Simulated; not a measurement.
Computed with an electronic-structure code on PBE0-D4/def2-TZVP structures; ΔE is electronic, products minus reactants. CCSD(T)/CBS adds triple-zeta CCSD(T) − MP2 to the extrapolated MP2 energy (def2 sets, frozen cores). One conformer a species, not always the lowest.

Reaction (isomerisation): `B/C(O)=C/C` → `CB(C)C=O`

```tsv
level	ΔE (kJ/mol)
CCSD(T)/def2-TZVPP	-62.3
HF/def2-QZVPP	-68.1
```

(1) What does CCSD(T)/CBS give? (Estimate.)

Largest T1 diagnostic among the species: 0.014.

Results:

(1) Computed: -59.8 kJ/mol. The listed levels differ from it by -2.5, -8.3 kJ/mol.

In def2-TZVPP, CCSD(T) changes the Hartree–Fock value by +6.3 kJ/mol (the triples alone add +3.1 kJ/mol) and MP2 changes it by +7.1 kJ/mol.

CCSD(T)/CBS has its own doubt, a few kJ/mol and more with outer-core shells, so smaller differences from it don't rank the levels.

Wall time of a run on species here: PBE0-D4/def2-TZVP vibrational analysis, 4.7 min. It ran on 4 threads of Intel Xeon at 2.5 GHz. Shared host; development build.
